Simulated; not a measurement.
Reaction (redistribution): `NB(O[SiH3])O[SiH3]` + `[CH3][Zn][NH2]` → `CB(N)O[SiH3]` + `[NH2][Zn][O][SiH3]`

Computed with an electronic-structure code on PBE0-D4/def2-TZVP structures; ΔE is electronic, products minus reactants. CBS: MP2 limit from def2 TZ/QZ plus the TZ coupled-cluster correction, frozen cores. DFT in def2-TZVPP. Scalar relativity is left out up to krypton. One conformer a species, not always the lowest.

```json
{"level": "ωB97X-V", "ΔE (kJ/mol)": "36.1", "difference from CCSD(T)/CBS": "2.0"}
{"level": "B2PLYP", "ΔE (kJ/mol)": "35.5", "difference from CCSD(T)/CBS": "1.4"}
{"level": "PBE", "ΔE (kJ/mol)": "38.2", "difference from CCSD(T)/CBS": "4.1"}
{"level": "PBE0", "ΔE (kJ/mol)": "38.9", "difference from CCSD(T)/CBS": "4.8"}
{"level": "HF/def2-TZVPP", "ΔE (kJ/mol)": "32.2", "difference from CCSD(T)/CBS": "-1.9"}
{"level": "SCS-MP2/def2-TZVPP", "ΔE (kJ/mol)": "31.3", "difference from CCSD(T)/CBS": "-2.8"}
{"level": "CCSD/def2-TZVPP", "ΔE (kJ/mol)": "33.6", "difference from CCSD(T)/CBS": "-0.5"}
{"level": "HF/def2-QZVPP", "ΔE (kJ/mol)": "29.5", "difference from CCSD(T)/CBS": "-4.6"}
{"level": "MP2/def2-QZVPP", "ΔE (kJ/mol)": "33.8", "difference from CCSD(T)/CBS": "-0.3"}
{"level": "HF/CBS(def2)", "ΔE (kJ/mol)": "29.2", "difference from CCSD(T)/CBS": "-4.9"}
{"level": "CCSD(T)/CBS", "ΔE (kJ/mol)": "34.1", "difference from CCSD(T)/CBS": "0"}
```

Largest T1 diagnostic among the species: 0.015.

The D4 term adds +4.5 kJ/mol with B3LYP and +2.6 kJ/mol with PBE0; it sums over pairs of atoms, weighted by their polarisabilities, and B3LYP, whose exchange is more repulsive, gets the larger term.

B3LYP here is the variant with VWN-RPA as its local correlation; programs differ in this.

Wall times of runs on species here (8 to 14 atoms): PBE0-D4/def2-TZVPP single point (4 runs), 1.3 to 3.5 s each on 2 to 4 threads, plus one NVIDIA H100 GPU for one of the runs; PBE0-D4/def2-TZVP vibrational analysis (3 runs), 43 s to 2.8 min each on 4 threads. They ran on various AMD EPYC and Arm Neoverse processors (where recorded). Some hosts and some GPUs were shared, so the times are rough. The program was a development build.
